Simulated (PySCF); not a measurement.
# Vertical ionisation of several complexes

Computed with PySCF 2.14.0, B3LYP, def2-SVP on the ligands and scalar-relativistic core potentials on the metal (def2; Stuttgart 1997 for actinides; CRENBL for Ra), no spin-orbit coupling, vacuum. One electron is taken off at the relaxed geometry; the lower of the one or two spin states computed is given. Charges are Mulliken's.

```tsv
compound	state	point group	M–first ligand (Å)	ionisation energy (eV)	−ε(HOMO) (eV)	state after	change of charge on M (e)	spin on M after (e)
Os(C2H2)4	triplet	C4v	2.155	6.23	4.43	doublet	0.01	0.90
Ra(HCS2)2	singlet	D2d	3.188	8.05	6.35	doublet	0.20	0.01
ReOBr4	doublet	C4v	1.666	9.49	7.52	triplet	0.03	0.70
Ac(OCH3)3	singlet	C3	2.263	8.27	6.54	doublet	0.26	-0.09
```

Problem. What follows for compound Bi(NH2)3, state singlet, point group C3v, M–first ligand (Å) 2.140?

Solution. ionisation energy (eV): 7.49, −ε(HOMO) (eV): 5.33, state after: doublet, change of charge on M (e): 0.22, spin on M after (e): -0.14.

One start shape was tried for each compound. Distances are means of the shortest metal–ligand contacts. Open shells may have lower solutions than those found. Not shown here to be minima: Os(C2H2)4, Ra(HCS2)2, Bi(NH2)3, Ac(OCH3)3.

Timing: 15 timed runs behind this (inputs of 6 to 17 atoms) took 4.3 s to 2.7 min of wall time each (median 38 s), on 2 to 4 threads of various Arm Neoverse and Intel Xeon processors. The hosts were shared with other jobs.
